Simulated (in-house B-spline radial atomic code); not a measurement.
## PBE0 excitations of Ac³⁺

Method: PBE0. Computed with an all-electron radial atomic-structure program (B-spline basis): linear response of the closed shell [Xe] 4f14 5d10 6s2 6p6 with the functional's adiabatic kernel; scalar-relativistic (spin-free one-electron X2C), finite nucleus, no spin-orbit coupling, no double excitations, S, P, D and F terms only; shells from n = 4 respond. Only terms of natural parity with L up to 3 were computed.

Spin-orbit coupling is strong here, so these LS terms don't match observed levels.

Command:
```bash
python run_td.py task.json out
```
Settings (radii: box in bohr, nucleus in fm):
```
Z                        89
electrons                86
configuration            [Xe] 4f14 5d10 6s2 6p6
hamiltonian              x2c
method                   pbe0
box_radius               23.08
rms_radius               5.66974
intervals                71
```

Time taken, with all properties: 7.1 s on 1 thread of Intel(R) Xeon(R) Platinum 8488C (Sapphire Rapids), with other jobs on the host.

The lowest states, in the order of their Tamm-Dancoff energies; the method's threshold (minus the highest occupied level) is 42.97 eV. Labels give the largest channel, * marks a mixed state, and oscillator strengths are full-response dipole values. Semilocal kernels can invert the small singlet-triplet splittings of Rydberg terms. Energies in eV:

```tsv
state	full response	Tamm-Dancoff	oscillator strength
6p → 6d 3P	?	?	-
6p → 5f 3D	19.680	19.737	-
6p → 6d 3F	19.724	19.810	-
6p → 6d 1F	20.963	20.981	-
6p → 7s 3P	21.371	21.378	-
6p → 7s 1P	21.677	21.699	0.344
6p → 5f 1D	22.898	23.108	-
6p → 6d 1P	24.257	24.847	5.86
6p → 7p 3S	26.137	26.152	-
6p → 7p 3D	26.578	26.586	-
6p → 7p 1D	26.807	26.821	-
6p → 7p 1S	?	?	-
```

Question: Where does 6p → 6d 3P lie?

Answer: At 19.349 eV in full response, 19.413 eV in Tamm-Dancoff.

Question: Where does 6p → 7p 1S lie?

Answer: At 27.888 eV in full response, 27.997 eV in Tamm-Dancoff.

Question: How large is the singlet-triplet splitting of 6p → 6d (F terms) in Tamm-Dancoff?

Answer: 1.17 eV, from the unrounded values.

Question: What polarisabilities and dispersion coefficient does the method give?

Answer: Dipole 9.907 bohr³, quadrupole 41.42 bohr⁵, C6 78.56 hartree·bohr⁶ for two such species.
